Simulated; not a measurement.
All-electron atom: Mc100+ in [Ne] 3s2 3p3 (not the ground configuration).

Method: scalar-relativistic Kohn-Sham, BLYP, spin-polarised, spherical densities, finite nucleus; open shells are filled with parallel spins first (spin-orbit coupling, left out, can overturn this in heavy ions); Fermi nuclear charge, rms radius 6.1 fm (estimated from 0.836 A^(1/3) + 0.57 fm); computed with a radial shooting solver on a logarithmic mesh with Libxc functionals.

Energy parts (hartree):
| part | energy |
|---|---|
| total | -34834.6388 |
| kinetic | 52008.3678 |
| electron-nucleus | -88716.5582 |
| Hartree | 2186.1768 |
| exchange-correlation | -312.6253 |

Orbitals (lengths in bohr, moments of r in powers of bohr; r(90%) holds 90 % of the orbital's charge):
\begin{tabular}{lrrr}
orbital & occ. & eigenvalue (hartree) & r(90%) \\ \hline
1s up & 1 & -8009.951 & 0.0179 \\
1s down & 1 & -8009.201 & 0.0179 \\
2s up & 1 & -1962.936 & 0.0616 \\
2s down & 1 & -1962.350 & 0.0616 \\
2p up & 3 & -1547.623 & 0.0652 \\
2p down & 3 & -1546.858 & 0.0652 \\
3s up & 1 & -772.8644 & 0.144 \\
3s down & 1 & -770.5378 & 0.144 \\
3p up & 3 & -655.6174 & 0.157 \\
3p down & 0 & -653.2974 & 0.157 \\
\end{tabular}

The highest occupied level is 3p up at -17840.3 eV. The spin density at the nucleus is -3577 e/bohr^3 (1s -3682, 2s 1275, 3s -1171). The electron density at the nucleus is 5.346e+07 e/bohr^3 (large components only). Summed over all electrons, <r^2> = 0.07596 bohr^2, which gives a Langevin (diamagnetic) susceptibility term of -0.0602 x 10^-6 cm^3/mol. Spin moment in Bohr magnetons: 3. The density falls to 0.001 e/bohr^3 at r = 0.35 bohr.

The calculation behind this took 0.09 s of wall time on one thread (processor not recorded).
